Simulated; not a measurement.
Reactions of `CO[SiH2]BO`.

Computed with an electronic-structure code on PBE0-D4/def2-TZVP structures; ΔE is electronic, products minus reactants. CBS: MP2 limit from def2 TZ/QZ plus the TZ coupled-cluster correction, frozen cores. This one scheme is used for every species. One conformer a species, not always the lowest.

```tsv
reaction	CCSD/CBS(def2) (eV)	CCSD(T)/CBS(def2) (eV)
`CO[SiH2]BO` + `CCO[SiH2]N` → `CO[SiH2][SiH2]N` + `CCOBO`	-0.35	-0.36
`CO[SiH2]BO` + `C=O` → `O=C[SiH2]BO` + CH₃OH	0.98	0.94
`CO[SiH2]BO` + `F[CH]([AlH2])[SiH3]` → `CO[SiH2][AlH2]` + `OBC(F)[SiH3]`	-0.34	-0.32
`CO[SiH2]BO` + `CC(=N)S` → `CC(=N)SBO` + `CO[SiH3]`	-0.86	-0.88
`CO[SiH2]BO` + `O=CB(S)Cl` → `O=C[SiH2]BO` + `COB(S)Cl`	-0.45	-0.47
`CO[SiH2]BO` + `C[BH][AlH2]` → `OB[SiH2][AlH2]` + `CBOC`	-1.09	-1.12
`CO[SiH2]BO` + H₂ → `OB[SiH3]` + CH₃OH	0.73	0.77
`CO[SiH2]BO` → `OCBO[SiH3]`	-0.17	-0.13
`CO[SiH2]BO` → `C[SiH2]B(O)O`	-1.36	-1.38
`CO[SiH2]BO` → `OB[SiH3]` + `C=O`	2.07	2.07
```

Largest T1 diagnostic: 0.017, for `O=C[SiH2]BO`.

Wall-clock times of runs on species here: PBE0-D4/def2-TZVP vibrational analysis (12 runs), 0.15 s to 3.5 min each. They ran on 2 threads of various AMD EPYC and Arm Neoverse processors (where recorded). Some shared hosts; development build.
